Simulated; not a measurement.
Values are calculated unless marked as measured or tabulated.
Mg II, configuration [Ne] 3s1 (the NIST ground configuration). Level of theory: scalar-relativistic Kohn-Sham, PBE, spin-polarised, spherical densities, point nucleus; open shells are filled with parallel spins first (a radial shooting solver on a logarithmic mesh with Libxc functionals).

Normalised radial functions P(r) = r R(r), r in bohr:

r	1s down
0.004741	0.3642
0.006905	0.5160
0.01006	0.7226
0.01465	0.9946
0.02133	1.3351
0.03132	1.7372
0.04562	2.1313
0.06644	2.4233
0.09676	2.4699
0.1409	2.1526
0.2069	1.4841
0.3013	0.7470
0.4389	0.2389
0.6392	0.0401
0.931	0.0027
1.367	0.0000
1.991	0.0000
2.899	0.0000
4.223	0.0000
6.15	0.0000
9.029	0.0000

1s down: eigenvalue -1268.7 eV, 0 radial nodes, <r> = 0.131 bohr, 90 % of the charge inside 0.234 bohr.

The run behind this took 0.07 s on one thread (processor not recorded).
